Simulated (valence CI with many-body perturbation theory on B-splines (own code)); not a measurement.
**E1 line list for Ra82+**

Computed by valence CI with perturbative core correlation (CI+MBPT): four valence electrons over a frozen Dirac-Fock core [He], radial functions for each j: 11 s, 11 p, 10 d, 8 f, 5 g, 2 h, with the one-electron correlation potential Σ1, the two-electron term Σ2, the three-electron term Σ3, Breit, model QED; selected CI, second order for the rest, scaled by the run's own slope (own B-spline code, finite nucleus).

The last digits are not significant, and no measured levels were compared; by estimate large intervals hold to a few tenths of a per cent, small ones and those within an open d or f shell to about a per cent. Among the levels kept, up to 1100 cm⁻¹ of a level comes from second order outside the variational space, and about a tenth of that is noise between levels of different J, which matters for small intervals.

Lines 201 to 250 of 600 in falling wavelength, among levels below 22996 eV, chosen from the strongest by gf and those to the six lowest levels. Wavelengths and rates use the calculated energies. Electric multipoles are in the length gauge, E1 and E2 with the static RPA response of the core. Weak lines are less certain than strong ones. Lines between different terms over intervals too small for the method are left out, as are lines whose strength nearly cancels. The highest levels of a list are the least certain.

Levels are named by their leading jj configuration (3d3/2^4 stands for four electrons in 3d with j = 3/2), which in mixed levels can hold well under half, so a name can repeat and another be missing. Letters in brackets count levels of one name in rising energy.

| λ vac (nm) | Upper | Lower | A (s⁻¹) | S (a.u.) |
| --- | --- | --- | --- | --- |
| 0.3364 | (2s 2p1/2 2p3/2 3d5/2) J=4 [c] | (2s^2 2p1/2 3d5/2) J=3 | 6.16e+13 | 1.04e-02 |
| 0.3362 | (2p1/2^2 2p3/2 3p3/2) J=1 | (2s 2p1/2^2 3p3/2) J=1 | 4.52e+13 | 2.55e-03 |
| 0.3362 | (2s 2p3/2^3) J=1 | (2s^2 2p3/2^2) J=0 | 3.55e+13 | 2.00e-03 |
| 0.3361 | (2p3/2^4) J=0 | (2s 2p3/2^3) J=1 | 2.22e+14 | 4.16e-03 |
| 0.3361 | (2p1/2 2p3/2^3) J=2 | (2s 2p1/2 2p3/2^2) J=1 [a] | 1.52e+13 | 1.42e-03 |
| 0.3361 | (2s 2p1/2 2p3/2 3p3/2) J=3 [c] | (2s^2 2p1/2 3p3/2) J=2 | 6.60e+13 | 8.66e-03 |
| 0.3361 | (2p1/2^2 2p3/2 3d5/2) J=2 | (2s 2p1/2^2 3d5/2) J=2 | 4.04e+13 | 3.79e-03 |
| 0.3358 | (2p1/2^2 2p3/2 3p3/2) J=3 | (2s 2p1/2^2 3p3/2) J=2 | 5.32e+13 | 6.96e-03 |
| 0.3357 | (2p1/2^2 2p3/2 3d5/2) J=4 | (2s 2p1/2^2 3d5/2) J=3 | 4.64e+13 | 7.79e-03 |
| 0.3354 | (2s 2p1/2 2p3/2 3d3/2) J=2 [c] | (2s^2 2p1/2 3d3/2) J=2 | 7.14e+13 | 6.65e-03 |
| 0.3352 | (2s 2p1/2 2p3/2 3d3/2) J=2 [d] | (2s^2 2p1/2 3d3/2) J=1 | 6.48e+13 | 6.03e-03 |
| 0.3352 | (2s 2p1/2 2p3/2 3d3/2) J=1 [d] | (2s^2 2p1/2 3d3/2) J=1 | 6.36e+13 | 3.55e-03 |
| 0.3352 | (2s 2p1/2 2p3/2 3p1/2) J=0 | (2s^2 2p1/2 3p1/2) J=1 | 7.74e+13 | 1.44e-03 |
| 0.3351 | (2s 2p1/2 2p3/2 3d3/2) J=3 [c] | (2s^2 2p1/2 3d3/2) J=2 | 6.22e+13 | 8.08e-03 |
| 0.3351 | (2s 2p1/2 2p3/2 3p1/2) J=1 [b] | (2s^2 2p1/2 3p1/2) J=1 | 7.54e+13 | 4.20e-03 |
| 0.3351 | (2p1/2^2 2p3/2 3d3/2) J=2 | (2s 2p1/2^2 3d3/2) J=2 | 2.76e+13 | 2.56e-03 |
| 0.3351 | (2p1/2 2p3/2^3) J=1 | (2s 2p1/2 2p3/2^2) J=0 | 1.80e+13 | 1.00e-03 |
| 0.3351 | (2s 2p1/2 2p3/2 3s) J=0 | (2s^2 2p1/2 3s) J=1 | 7.70e+13 | 1.43e-03 |
| 0.3351 | (2s 2p1/2 2p3/2 3s) J=1 [b] | (2s^2 2p1/2 3s) J=1 | 5.79e+13 | 3.22e-03 |
| 0.3350 | (2s 2p1/2 2p3/2 3p1/2) J=2 [c] | (2s^2 2p1/2 3p1/2) J=1 | 6.95e+13 | 6.45e-03 |
| 0.3349 | (2s 2p1/2 2p3/2 3p1/2) J=1 [c] | (2s^2 2p1/2 3p1/2) J=0 | 7.30e+13 | 4.06e-03 |
| 0.3348 | (2s 2p1/2 2p3/2 3d5/2) J=2 [c] | (2s^2 2p1/2 3d5/2) J=3 | 1.00e+13 | 9.29e-04 |
| 0.3347 | (2s 2p1/2 2p3/2 3d5/2) J=3 [d] | (2s^2 2p1/2 3d5/2) J=3 | 6.94e+13 | 8.99e-03 |
| 0.3347 | (2s 2p1/2 2p3/2 3s) J=1 [b] | (2s^2 2p1/2 3s) J=0 | 1.56e+13 | 8.68e-04 |
| 0.3346 | (2p1/2^2 2p3/2 3d3/2) J=2 | (2s 2p1/2^2 3d3/2) J=1 | 2.48e+13 | 2.29e-03 |
| 0.3346 | (2s 2p1/2 2p3/2 3p3/2) J=0 [b] | (2s^2 2p1/2 3p3/2) J=1 | 7.63e+13 | 1.41e-03 |
| 0.3345 | (2s 2p1/2 2p3/2 3d3/2) J=1 [c] | (2s^2 2p1/2 3d3/2) J=2 | 6.82e+13 | 3.78e-03 |
| 0.3344 | (2p1/2^2 2p3/2 3p1/2) J=1 | (2s 2p1/2^2 3p1/2) J=0 | 3.63e+13 | 2.01e-03 |
| 0.3344 | (2p1/2^2 2p3/2 3d5/2) J=3 | (2s 2p1/2^2 3d5/2) J=2 | 2.12e+13 | 2.74e-03 |
| 0.3343 | (2p1/2^2 2p3/2 3d3/2) J=3 | (2s 2p1/2^2 3d3/2) J=2 | 4.68e+13 | 6.04e-03 |
| 0.3343 | (2p1/2^2 2p3/2 3p1/2) J=1 | (2s 2p1/2^2 3p1/2) J=1 | 1.84e+13 | 1.02e-03 |
| 0.3342 | (2p1/2^2 2p3/2 3p1/2) J=2 | (2s 2p1/2^2 3p1/2) J=1 | 5.36e+13 | 4.94e-03 |
| 0.3342 | (2p1/2^2 2p3/2 3d5/2) J=2 | (2s 2p1/2^2 3d5/2) J=3 | 1.24e+13 | 1.15e-03 |
| 0.3342 | (2s 2p1/2 2p3/2 3d5/2) J=2 [c] | (2s^2 2p1/2 3d5/2) J=2 | 5.86e+13 | 5.40e-03 |
| 0.3342 | (2s 2p1/2 2p3/2 3d5/2) J=2 [d] | (2s^2 2p1/2 3d5/2) J=3 | 6.55e+13 | 6.03e-03 |
| 0.3341 | (2s 2p1/2 2p3/2 3p3/2) J=2 [d] | (2s^2 2p1/2 3p3/2) J=2 | 6.49e+13 | 5.97e-03 |
| 0.3341 | (2s 2p1/2 2p3/2 3d3/2) J=0 [b] | (2s^2 2p1/2 3d3/2) J=1 | 7.54e+13 | 1.39e-03 |
| 0.3341 | (2s 2p1/2 2p3/2 3s) J=1 [c] | (2s^2 2p1/2 3s) J=1 | 1.73e+13 | 9.57e-04 |
| 0.3340 | (2s 2p1/2 2p3/2 3d5/2) J=1 [c] | (2s^2 2p1/2 3d5/2) J=2 | 6.83e+13 | 3.77e-03 |
| 0.3340 | (2s 2p1/2 2p3/2 3p3/2) J=1 [c] | (2s^2 2p1/2 3p3/2) J=1 | 5.03e+13 | 2.77e-03 |
| 0.3339 | (2s 2p1/2 2p3/2 3s) J=2 [c] | (2s^2 2p1/2 3s) J=1 | 6.75e+13 | 6.21e-03 |
| 0.3339 | (2s 2p1/2 2p3/2 3p3/2) J=1 [c] | (2s^2 2p1/2 3p3/2) J=2 | 2.09e+13 | 1.15e-03 |
| 0.3338 | (2s 2p3/2^2 3s) J=1 [b] | (2s^2 2p3/2 3s) J=1 | 9.66e+13 | 5.32e-03 |
| 0.3338 | (2s 2p1/2 2p3/2 3s) J=1 [c] | (2s^2 2p1/2 3s) J=0 | 5.38e+13 | 2.96e-03 |
| 0.3336 | (2s 2p1/2 2p3/2 3d5/2) J=2 [d] | (2s^2 2p1/2 3d5/2) J=2 | 8.02e+12 | 7.35e-04 |
| 0.3336 | (2s 2p3/2^2 3s) J=1 [a] | (2s^2 2p3/2 3s) J=2 | 5.12e+13 | 2.82e-03 |
| 0.3335 | (2s 2p1/2 2p3/2^2) J=0 | (2s^2 2p1/2 2p3/2) J=1 | 5.72e+13 | 1.05e-03 |
| 0.3334 | (2s 2p3/2^2 3p1/2) J=1 [a] | (2s^2 2p3/2 3p1/2) J=2 | 5.86e+13 | 3.22e-03 |
| 0.3334 | (2s 2p3/2^2 3p1/2) J=1 [a] | (2s^2 2p3/2 3p1/2) J=1 | 3.56e+13 | 1.95e-03 |
| 0.3334 | (2s 2p3/2^2 3p1/2) J=1 [b] | (2s^2 2p3/2 3p1/2) J=1 | 6.67e+13 | 3.66e-03 |

The calculation behind this took 90 s (wall time) on one thread of Arm Neoverse V2. The host was shared, so the time is rough.
